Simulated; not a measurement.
Pa XXXVIII, 54 electrons, occupied as [Kr] 4d10 4f8.

All-electron calculation, Dirac Kohn-Sham, PBE, spin-unpolarised, spherical densities, finite nucleus; open shells fill j = l - 1/2 first; Fermi nuclear charge, rms radius 5.6995 fm. Program: a radial shooting solver on a logarithmic mesh with Libxc functionals.

Energy parts (eV):
| part | energy |
|---|---|
| total | -722169.82 |
| kinetic | 881874.89 |
| electron-nucleus | -1784948.26 |
| Hartree | 192176.02 |
| exchange-correlation | -11272.47 |

Orbitals (lengths in bohr, moments of r in powers of bohr; <r^-3> diverges for s and p1/2; r(max) is where P^2 peaks):
| orbital | occ. | eigenvalue (eV) | r(max) | <r> | <r^-3> |
|---|---|---|---|---|---|
| 1s1/2 | 2 | -113998.7 | 0.008290 | 0.01388 | - |
| 2s1/2 | 2 | -22306.92 | 0.04938 | 0.05749 | - |
| 2p1/2 | 2 | -21572.91 | 0.03532 | 0.04659 | - |
| 2p3/2 | 4 | -17945.66 | 0.04412 | 0.05668 | 33980 |
| 3s1/2 | 2 | -6602.630 | 0.1391 | 0.1492 | - |
| 3p1/2 | 2 | -6266.304 | 0.1288 | 0.1402 | - |
| 3p3/2 | 4 | -5427.210 | 0.1462 | 0.1581 | 8459 |
| 3d3/2 | 4 | -4887.832 | 0.1125 | 0.1364 | 1503 |
| 3d5/2 | 6 | -4716.188 | 0.1171 | 0.1417 | 1164 |
| 4s1/2 | 2 | -2577.802 | 0.3053 | 0.3162 | - |
| 4p1/2 | 2 | -2425.719 | 0.3007 | 0.3132 | - |
| 4p3/2 | 4 | -2188.590 | 0.3320 | 0.3444 | 2448 |
| 4d3/2 | 4 | -1945.233 | 0.3176 | 0.3364 | 418.4 |
| 4d5/2 | 6 | -1899.190 | 0.3264 | 0.3452 | 318.2 |
| 4f5/2 | 6 | -1588.837 | 0.2712 | 0.3218 | 82.80 |
| 4f7/2 | 2 | -1575.791 | 0.2747 | 0.3257 | 78.02 |

The highest occupied level is 4f7/2 at -1575.8 eV. For comparison, the ionisation energy in NIST's Atomic Spectra Database is 1600 eV (theoretical). In exact Kohn-Sham theory the highest level is minus the ionisation energy, but local and semilocal functionals leave it too shallow, through self-interaction and a potential that decays too fast; potentials with the right tail come closer. Summed over all electrons, <r^2> = 3.749 bohr^2, which gives a Langevin (diamagnetic) susceptibility term of -2.97 x 10^-6 cm^3/mol. The electron density at the nucleus is 5.712e+06 e/bohr^3. The density falls to 0.001 e/bohr^3 at r = 1.03 bohr.

Beside tabulated values, note that spin-unpolarised runs miss the spin-polarisation part of the exchange energy of open shells.

The run behind this needed 0.15 s of wall time on one thread (processor not recorded).
